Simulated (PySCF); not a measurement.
Delta-SCF ions had no search for a lower state. Excitations are Tamm–Dancoff values on a coarser integration grid. The basis has no diffuse functions, so Rydberg states are missing or too high.

# C20H20Ga4 (charge 0, multiplicity 1)

Computed with PBE0-D3(BJ)/def2-SVP (PySCF).

```json
{
  "HOMO": "-5.80 eV",
  "dipole_moment": "0.001 e·Å",
  "LUMO": "-0.54 eV",
  "HOMO–LUMO gap": "5.26 eV",
  "S1 excitation (TDA)": "4.23 eV",
  "S1 oscillator strength": "0.001",
  "vertical ionisation energy (Delta-SCF)": "6.96 eV",
  "total_energy": "-230486.00 eV",
  "cost": "very roughly 6 core-hours"
}
```

```xyz
44

Ga     1.0953     1.1489     0.7680
C      3.1004     2.0105     1.8027
C      2.8893     2.7746     0.6249
C      1.6940     3.5177     0.7935
C      1.1639     3.2130     2.0721
C      2.0323     2.2823     2.6968
H      3.9374     1.3386     1.9896
H      3.5337     2.7888    -0.2535
H      1.2537     4.1951     0.0624
H      0.2470     3.6181     2.4991
H      1.9028     1.8518     3.6893
Ga     0.8207    -0.9497    -1.2427
C      2.2153    -2.9176    -1.6228
C      0.9371    -3.2120    -2.1596
C      0.6982    -2.3241    -3.2384
C      1.8319    -1.4799    -3.3706
C      2.7693    -1.8475    -2.3703
H      2.6880    -3.4210    -0.7800
H      0.2521    -3.9786    -1.7985
H     -0.1975    -2.2954    -3.8580
H      1.9622    -0.6928    -4.1125
H      3.7442    -1.3889    -2.2070
Ga    -1.3022     0.9672    -0.6954
C     -1.7740     3.0645    -1.8549
C     -2.4518     2.0297    -2.5480
C     -3.4420     1.4972    -1.6819
C     -3.3736     2.2048    -0.4529
C     -2.3442     3.1732    -0.5620
H     -0.9546     3.6664    -2.2468
H     -2.2487     1.7014    -3.5668
H     -4.1358     0.6918    -1.9202
H     -4.0031     2.0347     0.4200
H     -2.0373     3.8707     0.2169
Ga    -0.6167    -1.1725     1.1687
C     -2.3489    -2.5034     2.2191
C     -1.6039    -3.3934     1.4043
C     -0.2896    -3.4721     1.9287
C     -0.2194    -2.6304     3.0670
C     -1.4935    -2.0312     3.2486
H     -3.3948    -2.2310     2.0805
H     -1.9761    -3.9197     0.5259
H      0.5279    -4.0661     1.5211
H      0.6580    -2.4720     3.6933
H     -1.7682    -1.3362     4.0413
```
